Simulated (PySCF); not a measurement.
F3Ge, charge +1, singlet, at a GFN2-xTB geometry (a state made from the parent by changing its charge). Base run: B3LYP/def2-SVP in PySCF.

PySCF was given this input:
```python
from pyscf import gto, scf, dft

mol = gto.Mole()
mol.atom = '''
    F    -1.069555   -1.297311    0.037321
    Ge    0.000000    0.000000   -0.000000
    F     1.658496   -0.277901   -0.022770
    F    -0.588941    1.575212   -0.014551
'''
mol.basis = 'def2-svp'
mol.charge = 1
mol.spin = 0
mol.verbose = 4
mol.build()

mf = dft.RKS(mol)
mf.xc = 'b3lyp'
mf.kernel()
```

Each row names what was changed in the base input (with any setting that the change needs).

| change | ΔE vs base (eV) | <S^2> | SCF cycles |
|---|---|---|---|
| base | 0.00 | 0.000 | 9 |
| charge = 2; multiplicity = 2 | 22.59 | 0.758 | 12 |
| reference = unrestricted | 0.00 | 0.000 | 9 |
| charge = 2; multiplicity = 4 | 28.15 | 3.767 | 35 |
| charge = 1; multiplicity = 3; reference = restricted open-shell | 5.95 | 2.000 | 13 |
| charge = 2; multiplicity = 2; reference = restricted open-shell | 22.66 | 0.750 | 14 |
| charge = 0; multiplicity = 2 | -8.71 | 0.753 | 9 |
| charge = 3; multiplicity = 1 | 55.02 | 0.000 | 12 |
| charge = 1; multiplicity = 5 | 13.74 | 6.007 | 50 |
| charge = 1; multiplicity = 3 | 5.86 | 2.008 | 11 |

Open shells are given as the SCF converged; they aren't shown to be the lowest states, and a large step between rows can be another state.

All states are at the same geometry, so the differences are vertical. Another spin state of an ion may lie lower. Anions depend strongly on diffuse functions, and one that lies above the neutral species isn't bound at this level. A row whose <S^2> is well above S(S+1) is a mixture of spin states.
